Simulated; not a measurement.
The thulium ion Tm+, configuration [Xe] 4f13 7s1 (not the ground configuration). All-electron calculation, scalar-relativistic Kohn-Sham, exchange-only r2SCAN, spin-polarised, spherical densities, finite nucleus; open shells are filled with parallel spins first (spin-orbit coupling, left out, can overturn this in heavy ions); meta-GGA in the generalised Kohn-Sham scheme; Fermi nuclear charge, rms radius 5.2256 fm. Program: a radial shooting solver on a logarithmic mesh with Libxc functionals.

Normalised radial functions P(r) = r R(r), r in bohr:

r,5s up,5s down
0.002728,0.1045,0.1039
0.004479,0.1385,0.1377
0.007356,0.1639,0.1629
0.01208,0.1526,0.1517
0.01968,0.0648,0.0644
0.03231,-0.1157,-0.1150
0.05306,-0.2607,-0.2591
0.08714,-0.0802,-0.0797
0.1431,0.3415,0.3395
0.235,0.0930,0.0924
0.3859,-0.5567,-0.5535
0.6286,0.1588,0.1568
1.032,1.0501,1.0465
1.695,0.6376,0.6416
2.784,0.1061,0.1078
4.571,0.0032,0.0033
7.506,0.0000,0.0000
12.33,0.0000,0.0000
20.08,0.0000,0.0000

5s up: eigenvalue -64.450 eV, 4 radial nodes at r = 0.0241, 0.0957, 0.249, 0.590 bohr, <r> = 1.23 bohr, 90 % of the charge inside 1.79 bohr. 5s down: eigenvalue -63.857 eV, 4 radial nodes at r = 0.0241, 0.0957, 0.249, 0.591 bohr, <r> = 1.24 bohr, 90 % of the charge inside 1.79 bohr.

Timing: the run behind this needed 0.29 s on one thread (processor not recorded).
